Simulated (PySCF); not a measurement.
B(Me)(vinyl)(NH2) (C3H8BN), SMILES C=CB(C)N.

Geometry: B3LYP-D3(BJ)/def2-SVP. The structure was generated by enumeration, and PubChem lists no compound with its InChIKey, so it may never have been made. Other conformers were not sampled.

Two levels are set side by side: PBE/def2-TZVP (PySCF) and B3LYP/def2-TZVP (PySCF). Same geometry, gas phase. Differences are taken from unrounded values.

```
quantity                     B3LYP    PBE  PBE minus B3LYP
---------------------------  -----  -----  ---------------
orbital gap (eV)              6.45   4.77            -1.68
highest occupied level (eV)  -7.16  -6.24             0.92
lowest empty level (eV)      -0.71  -1.47            -0.76
dipole moment (D)             1.28   1.33             0.05
mean polarisability (bohr³)   59.8   61.5              1.6
```

PBE's occupied levels lie high since its potential decays too fast outside the molecule; exact exchange lowers them and widens the gap. Differences between two approximate levels are no errors against the true value.

Rough cost on one machine, each run with all the roots and properties that it gave: B3LYP against PBE within a factor of 2.
